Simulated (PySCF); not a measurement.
Isomers of [C6H12OP]+ (charge +1), from PySCF 2.14.0, PBE0-D3(BJ)/def2-SVP geometry optimisation, gas phase. One conformer each, no zero-point energy, no frequencies.

Question: Which is lower in electronic energy at this level?
A. `[CH3:1][PH+:2]1[CH2:3][CH2:4][C:5](=[O:6])[CH2:7][CH2:8]1` (charge +1) with C1–P2–C3–C4 173°, P2–C3–C4–C5 -53°, C3–C4–C5–O6 -126°, C4–C5–C7–C8 -57°: A = 3419, B = 1165, C = 959.8 MHz, dipole 7.35 D
B. `[CH3:1]/[CH:2]=[CH:3]\[PH2+:4][CH2:5][C:6]([CH3:7])=[O:8]` (charge +1) with C2–C3–P4–C5 109°, C3–P4–C5–C6 65°, P4–C5–C6–C7 180°: A = 3819, B = 796.3, C = 768.6 MHz, dipole 3.87 D

Answer: A. That is `C1CC(CC[PH+]1C)=O`, 26.2 kcal/mol below the other.

```csv
SMILES,mapped SMILES,E (Eh),relative (kcal/mol),relative (kJ/mol),dipole about centre of mass (D)
C[PH+]1CCC(=O)CC1,[CH3:1][PH+:2]1[CH2:3][CH2:4][C:5](=[O:6])[CH2:7][CH2:8]1,-651.40316,0.0,0.0,7.35
C/C=C\[PH2+]CC(C)=O,[CH3:1]/[CH:2]=[CH:3]\[PH2+:4][CH2:5][C:6]([CH3:7])=[O:8],-651.36140,26.2,109.7,3.87
```

Timing: of two timed runs behind this (PBE0-D3(BJ)/def2-SVP geometry optimisation; inputs of 20 atoms), the shorter took 1.7 min of wall time and the longer 5.2 min, on one thread of Arm Neoverse V1 or Intel Xeon Platinum 8259CL. The hosts were shared with other jobs.
